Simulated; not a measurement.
A set of 12 reactions (atomization), with CCSD(T)/CBS values in kJ/mol:

```
                                                reaction      ΔE
           `O[SiH2][SiH](O)F` → F• + 5 H• + 2 O• + 2 Si•  3660.9
  `C[SiH](S)[AlH][OH]` → Al• + C• + 7 H• + O• + S• + Si•  4041.7
              `[F][Sn]([F])([I])[I]` → 2 F• + 2 I• + Sn•  1401.2
                        `C#CC(C)(C)F` → 5 C• + F• + 7 H•  5451.8
  `[CH2][N](C)[InH][Cl]`• → 2 C• + Cl• + 6 H• + In• + N•  3681.4
                          `N[B]S`• → B• + 3 H• + N• + S•  1980.9
                  `[GeH3][c]1ccccc1` → 6 C• + Ge• + 8 H•  6465.0
                   `C[S](=O)=O`• → C• + 3 H• + 2 O• + S•  2449.4
                    `[F][AlH][Br]` → Al• + Br• + F• + H•  1294.2
       `[CH3][GaH][N]=C=O` → 2 C• + Ga• + 4 H• + N• + O•  3539.4
`FB1C[Si]1(F)[AlH2]` → Al• + B• + C• + 2 F• + 4 H• + Si•  3568.3
                    `NC(N)=CO` → 2 C• + 6 H• + 2 N• + O•  4215.0
```

Program: an electronic-structure code. Geometries: PBE0-D4/def2-TZVP. ΔE: electronic, gas phase. CCSD(T)/CBS is the MP2 limit (def2-TZVPP, def2-QZVPP) plus CCSD(T) − MP2 in def2-TZVPP, frozen cores. Small cases extrapolate CCSD(T) itself. DFT in def2-TZVPP. B3LYP here is the variant with VWN-RPA as its local correlation; programs differ in this. No spin–orbit coupling; open shells (•) take unrestricted orbitals. Spin–orbit coupling would lower the free atoms: a little for Al, B, C, Cl, F, O, S, Si; clearly for Br, Ga, Ge; strongly for I, In, Sn. Elements past krypton have def2 core potentials. Bonds to Br, Ga, Ge, I, In, Sn are less sure, by a few kJ/mol each and by 10 to 20 or more in all where they break to atoms, as the def2 sets lack core-valence functions. Scalar relativity is left out up to krypton. One conformer a species, not always the lowest. Close contacts that the SMILES don't draw, and that count in the energies: Al···S 2.63 Å in `C[SiH](S)[AlH][OH]`.

**Question.** Give the mean, mean absolute and largest difference (level minus CCSD(T)/CBS, kJ/mol) for: PBE-D4, ωB97X-V, ωB97M-V, PBE0, B3LYP, HF/def2-TZVPP, MP2/def2-TZVPP, CCSD/def2-TZVPP, CCSD(T)/def2-TZVPP, HF/def2-QZVPP, MP2/def2-QZVPP, SCS-MP2/def2-QZVPP, HF/CBS(def2), MP2/CBS(def2). (Estimate.)

**Answer.** The program gave:
| level | mean | mean absolute | largest |
| --- | --- | --- | --- |
| PBE-D4 | 84.5 | 90.9 | 197.4 |
| ωB97X-V | 4.6 | 16.4 | -42.5 |
| ωB97M-V | 0.8 | 20.9 | -75.3 |
| PBE0 | -14.0 | 38.7 | -103.2 |
| B3LYP | -44.0 | 46.8 | -115.1 |
| HF/def2-TZVPP | -1004.7 | 1004.7 | -1651.3 |
| MP2/def2-TZVPP | -21.1 | 26.2 | -71.9 |
| CCSD/def2-TZVPP | -165.6 | 165.6 | -251.2 |
| CCSD(T)/def2-TZVPP | -102.9 | 102.9 | -139.2 |
| HF/def2-QZVPP | -997.8 | 997.8 | -1647.9 |
| MP2/def2-QZVPP | 40.4 | 42.4 | 86.3 |
| SCS-MP2/def2-QZVPP | 12.7 | 17.2 | 45.9 |
| HF/CBS(def2) | -996.7 | 996.7 | -1647.3 |
| MP2/CBS(def2) | 81.7 | 81.7 | 143.1 |

The largest T1 diagnostic in the set is 0.020, for `C[S](=O)=O`• (customary mark 0.045).

CCSD(T)/CBS is a level of theory with its own doubt, and the functionals carry their triple-zeta basis error, so these figures describe this set and don't rank the functionals.

Wall-clock times of runs on species here (4 to 15 atoms): PBE-D4/def2-TZVPP single point (12 runs), 0.55 to 12 s each on 2 to 4 threads, plus one NVIDIA H100 GPU for one of the runs; B97M-V/def2-TZVPP single point (8 runs), 1.6 to 32 s each on 2 to 4 threads, plus one NVIDIA H100 GPU for one of the runs; wB97M-V/def2-TZVPP single point (12 runs), 2.2 to 35 s each on 2 to 4 threads, plus one NVIDIA H100 GPU for one of the runs; MP2/def2-QZVPP single point (11 runs), 2.8 to 37 s each on 2 to 4 threads, plus one NVIDIA H100 GPU for 2 of the runs; PBE0-D4/def2-TZVP relaxation (12 runs), 4.5 s to 3.3 min each on 2 to 4 threads, plus one NVIDIA H100 GPU for 2 of the runs; PBE0-D4/def2-TZVP vibrational analysis (8 runs), 14 s to 3.5 min each on 2 to 4 threads, plus one NVIDIA H100 GPU for 2 of the runs. They ran on various AMD EPYC, Arm Neoverse and Intel Xeon processors (where recorded). Some hosts and some GPUs were shared, so the times are rough. The program was a development build.
